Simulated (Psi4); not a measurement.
The Psi4 input:
```
memory 2 GB

molecule mol {
-1 2
C    -0.362900    0.007400    0.017200
O     0.906800   -0.437700   -0.394800
H    -0.496800   -0.095100    1.099400
H    -1.089800   -0.623700   -0.490200
H    -0.538300    1.050700   -0.266200
H     1.581000    0.098500    0.034600
}

set {
  basis 6-311g**
  reference uhf
  freeze_core true
  mp2_type conv
  scf_type pk
  puream true
  d_convergence 1e-8
}

energy('mp2')
print_variables()
```

Predict the total energy from MP2/6-311G** run with Psi4 1.11.

-115.304628 Ha

Give the MP2 correlation energy at the level MP2/6-311G**.

-0.3771 Eh

What is the computed nuclear repulsion energy (MP2/6-311G**)?

40.5111 Eh

Predict the number of basis functions from MP2/6-311G**.

60

Estimate the SCF-reference <S^2> that MP2/6-311G** returns for this input.

0.752

A gas-phase anion may not be bound at this level; its values then depend on the basis.

These values belong to the state on which the SCF converged, which isn't shown to be the lowest.
